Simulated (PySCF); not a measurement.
BeCl (SMILES [Be][Cl]), doublet, geometry from GFN2-xTB (such geometries of metal compounds can be far from the true shape) (the spin is typed, not shown lowest).

Here is a job for PySCF.
```python
from pyscf import gto, scf, dft

mol = gto.M(
    atom='''
Be   -0.000000   -0.000000   -1.438327
Cl    0.000000    0.000000    0.338430
''',
    basis='aug-cc-pvdz',
    charge=0,
    spin=1,
    verbose=5,
)

mf = dft.UKS(mol)
mf.xc = 'r2scan'
mf.kernel()
mf.analyze()
```

### Question
Predict the dipole moment from R2SCAN/aug-cc-pVDZ in PySCF.

### Answer
0.78 D

### Question
What is the computed number of basis functions (R2SCAN/aug-cc-pVDZ)?

### Answer
50

### Question
Predict the HOMO energy from R2SCAN/aug-cc-pVDZ.

### Answer
-5.54 eV

### Question
Predict the <S^2> from R2SCAN/aug-cc-pVDZ.

### Answer
0.752

These values belong to the state on which the SCF converged, which isn't shown to be the lowest.
